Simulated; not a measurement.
A set of 12 reactions (silylene extrusion), with CCSD(T)/CBS values in kJ/mol:

```json
{"reaction": "`CC([SiH3])CCl` → `CCCCl` + `[SiH2]`", "ΔE": "224.5"}
{"reaction": "`C[Si](F)(F)CO` → `F[Si]F` + `CCO`", "ΔE": "178.4"}
{"reaction": "`C[SiH](O)[SiH3]` → `C[SiH3]` + `O[SiH]`", "ΔE": "182.6"}
{"reaction": "`N[SiH](F)OCF` → `N[Si]F` + `OCF`", "ΔE": "244.8"}
{"reaction": "`C[Si](N)(O)Cl` → CH₃NH₂ + `O[Si]Cl`", "ΔE": "302.4"}
{"reaction": "`Br[SiH2]Br` → Br₂ + `[SiH2]`", "ΔE": "514.7"}
{"reaction": "`C[SiH](O)C=O` → `CC=O` + `O[SiH]`", "ΔE": "189.9"}
{"reaction": "`Cl[SiH](Cl)Cl` → `Cl[Si]Cl` + HCl", "ΔE": "246.3"}
{"reaction": "`[BH2][AlH][O][SiH2]C` → `[BH2][AlH][O]C` + `[SiH2]`", "ΔE": "455.3"}
{"reaction": "`C[SiH](N)[SiH2]O` → `C[Si]N` + `O[SiH3]`", "ΔE": "145.3"}
{"reaction": "`N[SiH2]C[SiH2]Cl` → `C[SiH2]Cl` + `N[SiH]`", "ΔE": "162.4"}
{"reaction": "`OC[SiH2]S` → CH₃OH + `[SiH]S`", "ΔE": "151.2"}
```

Isolated molecules relaxed with PBE0-D4/def2-TZVP; ΔE leaves out vibrations. CCSD(T)/CBS adds triple-zeta CCSD(T) − MP2 to the extrapolated MP2 energy (def2 sets, frozen cores). Small cases extrapolate CCSD(T) itself. DFT in def2-TZVPP. B3LYP here is the variant with VWN-RPA as its local correlation; programs differ in this. For Br outer-core shells are correlated without core-valence functions, which leaves a few kJ/mol of doubt a bond. Scalar relativity is left out up to krypton. Each species was taken in one conformer, which may not be the lowest.

Q: Give the mean, mean absolute and largest difference (level minus CCSD(T)/CBS, kJ/mol) for: PBE-D4, r2SCAN-D4, PBE0-D4, B3LYP-D4, ωB97M-V, PBE, PBE0, HF/def2-TZVPP, MP2/def2-TZVPP, SCS-MP2/def2-TZVPP, CCSD(T)/def2-TZVPP, HF/def2-QZVPP, MP2/def2-QZVPP, CCSD/CBS(def2). (Best estimate.)

A: the program gave:
| level | mean | mean absolute | largest |
| --- | --- | --- | --- |
| PBE-D4 | -8.8 | 12.2 | -24.2 |
| r2SCAN-D4 | 14.3 | 14.3 | 20.3 |
| PBE0-D4 | 6.2 | 6.8 | 18.7 |
| B3LYP-D4 | -10.9 | 10.9 | -23.4 |
| ωB97M-V | -8.1 | 8.1 | -12.7 |
| PBE | -18.6 | 18.6 | -33.4 |
| PBE0 | -2.4 | 5.5 | -11.0 |
| HF/def2-TZVPP | -13.5 | 15.0 | -30.6 |
| MP2/def2-TZVPP | 11.4 | 11.4 | 26.5 |
| SCS-MP2/def2-TZVPP | -1.0 | 2.8 | -6.9 |
| CCSD(T)/def2-TZVPP | -7.2 | 7.2 | -11.9 |
| HF/def2-QZVPP | -13.6 | 15.3 | -29.9 |
| MP2/def2-QZVPP | 15.3 | 15.3 | 32.1 |
| CCSD/CBS(def2) | -1.8 | 2.1 | -6.4 |

The largest T1 diagnostic in the set is 0.016, for `[SiH]S` (customary mark 0.02).

CCSD(T)/CBS is a level of theory with its own doubt, and the functionals carry their triple-zeta basis error, so these figures describe this set and don't rank the functionals.

Wall-clock times of runs on species here (2 to 14 atoms): PBE-D4/def2-TZVPP single point (33 runs), 0.25 to 4.9 s each on 2 to 4 threads; B3LYP-D4/def2-TZVPP single point (33 runs), 0.25 to 9.5 s each on 2 to 4 threads; B97M-V/def2-TZVPP single point (29 runs), 0.65 to 14 s each on 2 to 4 threads; CCSD(T)/def2-QZVPP single point (12 runs), 0.95 s to 3.8 min each on 2 to 4 threads, plus one NVIDIA H100 GPU for one of the runs; CCSD(T)/def2-TZVPP single point (33 runs), 0.25 s to 11 min each on 2 to 4 threads; PBE0-D4/def2-TZVP vibrational analysis (29 runs), 0.9 s to 3.3 min each on 2 to 4 threads. They ran on various AMD EPYC, Arm Neoverse and Intel Xeon processors (where recorded). Some hosts and some GPUs were shared, and the program was a development build.
